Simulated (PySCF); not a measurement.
Job file and geometry (Å, from GFN2-xTB) of an NMR shielding run on SMILES C[C@@H]1CCC[CH2][Ge@H]1[Br], C₆H₁₃BrGe, PySCF 2.14.0, density-fitted response routines, GIAO PBE0/pcSseg-1 NMR shielding, non-relativistic, gas phase; density fitting, a coarse starting grid and PySCF grid level 2 are the driver's defaults:

```
{"job": {"kind": "nmr", "xc": "PBE0", "basis": "pcSseg-1"}, "charge": 0, "multiplicity": 1}
C      2.460291    -0.797951     0.234328
C      1.071721    -0.480886    -0.302958
C      0.791173     1.020799    -0.284250
C     -0.581281     1.398495    -0.844931
C     -1.747121     1.085902     0.094922
C     -2.055178    -0.405733     0.196860
Ge    -0.396293    -1.367604     0.727836
Br    -0.541670    -3.600435     0.188058
H      2.648841    -1.870982     0.209217
H      2.557800    -0.457960     1.264951
H      3.224698    -0.301517    -0.362508
H      1.007476    -0.830325    -1.340396
H      1.565928     1.523626    -0.871876
H      0.873055     1.393154     0.741615
H     -0.738039     0.887223    -1.799037
H     -0.583972     2.473074    -1.044080
H     -2.640732     1.605227    -0.264055
H     -1.519485     1.483287     1.088307
H     -2.385413    -0.781279    -0.775184
H     -2.870219    -0.576537     0.902131
H     -0.150501    -1.382635     2.240579
```

Q: Write the output of this run.

A: 
```
coarse grid: 77968 points
cycle   1  E = -4886.2053946426  dE = -1.154e+00  |g| = 1.165e+00  |ddm| = 4.197e+00
cycle   2  E = -4886.1610197822  dE =  4.437e-02  |g| = 1.086e+00  |ddm| = 1.261e+00
cycle   3  E = -4886.3053273286  dE = -1.443e-01  |g| = 1.990e-01  |ddm| = 8.779e-01
cycle   4  E = -4886.3115520573  dE = -6.225e-03  |g| = 3.929e-02  |ddm| = 1.804e-01
cycle   5  E = -4886.3118083127  dE = -2.563e-04  |g| = 1.190e-02  |ddm| = 3.938e-02
cycle   6  E = -4886.3118396942  dE = -3.138e-05  |g| = 2.020e-03  |ddm| = 1.132e-02
cycle   7  E = -4886.3118403072  dE = -6.130e-07  |g| = 8.240e-04  |ddm| = 2.939e-03
final grid: 163200 points
cycle   8  E = -4886.3117661806  dE =  1.763e-08  |g| = 1.148e-03  |ddm| = 3.178e-03
cycle   9  E = -4886.3117659349  dE =  2.457e-07  |g| = 1.593e-03  |ddm| = 2.966e-03
cycle  10  E = -4886.3117664865  dE = -5.515e-07  |g| = 9.695e-05  |ddm| = 1.650e-03
cycle  11  E = -4886.3117664883  dE = -1.817e-09  |g| = 1.357e-05  |ddm| = 8.786e-05
cycle  12  E = -4886.3117664883  dE = -4.729e-11  |g| = 4.925e-06  |ddm| = 1.935e-05
converged SCF energy = -4886.3117664883

GIAO shielding tensors (ppm)
atom      isotropic    diamagn.    paramagn.     s11        s22        s33       span
  0 C      166.204     244.554     -78.350    152.125    159.161    187.324     35.198
  1 C      147.983     249.281    -101.298    139.697    143.769    160.482     20.785
  2 C      146.142     248.598    -102.456    134.352    140.254    163.820     29.468
  3 C      153.662     247.275     -93.613    149.119    155.659    156.207      7.088
  4 C      155.831     247.523     -91.693    147.473    151.943    168.076     20.604
  5 C      159.541     250.358     -90.818    145.494    154.721    178.406     32.912
  6 Ge    1301.009    2754.890   -1453.881   1173.510   1346.484   1383.032    209.522
  7 Br    2761.536    3124.120    -362.585   2669.849   2705.032   2909.725    239.876
  8 H       29.922      28.307       1.615     23.717     29.898     36.151     12.433
  9 H       30.732      29.363       1.369     26.590     28.818     36.787     10.198
 10 H       30.503      28.493       2.010     25.800     27.420     38.290     12.490
 11 H       30.169      32.583      -2.414     28.428     28.522     33.557      5.129
 12 H       29.646      31.617      -1.970     23.928     28.785     36.227     12.299
 13 H       30.526      32.449      -1.923     27.431     29.180     34.968      7.537
 14 H       30.446      31.595      -1.149     27.808     28.329     35.201      7.392
 15 H       29.780      30.150      -0.370     23.829     28.086     37.426     13.597
 16 H       29.493      28.975       0.519     23.321     27.698     37.461     14.140
 17 H       30.354      30.994      -0.640     26.880     28.188     35.993      9.113
 18 H       30.305      30.427      -0.122     25.446     30.036     35.432      9.986
 19 H       29.859      29.208       0.651     24.181     28.506     36.890     12.709
 20 H       26.202      28.663      -2.461     19.057     22.463     37.088     18.031
```

Relativistic effects, spin–orbit coupling among them, are left out; they matter for Br, Ge and for the light atoms bonded to it.

Size and cost of the density-fitted run: 249 basis functions, 91 s wall time on 1 thread of an x86-64 server CPU, shared host.
